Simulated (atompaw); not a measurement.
actinium: one change to a PAW (atompaw) potential, before and after

```json
{
  "Element": "Ac (Z = 89)",
  "Generator": "atompaw 4.2.0.5",
  "Type": "PAW",
  "Functional": "PBE",
  "Relativity": "scalar-relativistic",
  "Frozen core": "[Xe] 4f14 5d10",
  "Valence charge": "11",
  "Reference configuration": "5f0 6s2 6p6 6d1 7s1 7p0 (charge +1)",
  "Partial waves": "6s (bound): rc 2.15 bohr; 7s (bound): rc 3.00 bohr; 6p (bound): rc 2.35 bohr; 7p (bound, empty): rc 2.85 bohr; 6d (bound): rc 3.00 bohr; 6d channel at -0.15 Ry: rc 3.00 bohr; 5f (bound, empty): rc 3.00 bohr; 5f channel at 0.95 Ry: rc 1.80 bohr",
  "Local potential": "bessel scheme, radius 2.00 bohr",
  "Core correction": "smooth core density matched at 2.25 bohr",
  "Augmentation charge": "gaussian compensation charge, radius 2.20 bohr; PAW radius 3.00 bohr; waves and projectors: custom polynom2 7 10 vanderbiltortho"
}
```

All-electron outer shells of the reference configuration (PBE, scalar-relativistic, ld1.x):

| shell | level (eV) | outermost node (bohr) | outermost maximum (bohr) |
| --- | --- | --- | --- |
| 5p | -180.95 | 0.43 | 0.75 |
| 5d | -85.94 | 0.45 | 0.86 |
| 6s | -46.37 | 0.84 | 1.45 |
| 6p | -25.87 | 0.95 | 1.75 |
| 7s | -8.67 | 1.89 | 3.57 |
| 6d | -7.45 | 1.17 | 2.55 |
| 5f | -5.60 | 0.47 | 1.25 |
| 7p | -5.14 | 2.36 | 4.71 |

Change: wave 6s (bound): rc 2.15 bohr becomes 6s (bound): rc 2.76 bohr.

Cutoffs: the cutoffs (Ry, on a coarse ladder) from which the occupation-weighted sum of valence levels, in a spherical-Bessel basis at the reference potential, stays within 10 and 1 mRy of its value at 400 Ry; they do not see the model core or the augmentation charge, which bear on the density cutoff.

Task: What does the change do?

Result: The potential gets harder (18 Ry and 30 Ry → 18 Ry and 35 Ry); neither file shows a bound ghost.

```csv
quantity,base,changed
"cutoff, loose",18 Ry,18 Ry
"cutoff, tight",30 Ry,35 Ry
bound ghosts,none,none
s: phases at 3.01 bohr within 0.05 rad from the reference energy up to (Ry; the scan ends near 5),-0.2,-0.0
p: phases at 3.01 bohr within 0.05 rad from the reference energy up to (Ry; the scan ends near 5),0.3,0.3
d: phases at 3.01 bohr within 0.05 rad from the reference energy up to (Ry; the scan ends near 5),3.0,3.0
f: phases at 3.01 bohr within 0.05 rad from the reference energy up to (Ry; the scan ends near 5),1.5,1.5
lowest overlap eigenvalue by channel,"s 0.35, p 0.31, d 0.91, f 1.00","s 0.58, p 0.31, d 0.91, f 1.00"
```

 The cutoffs see the waves, projectors and local potential, not the compensation charge or the core.

Cost: two timed runs behind this took 13 s of wall time each, on one thread (processor not recorded).
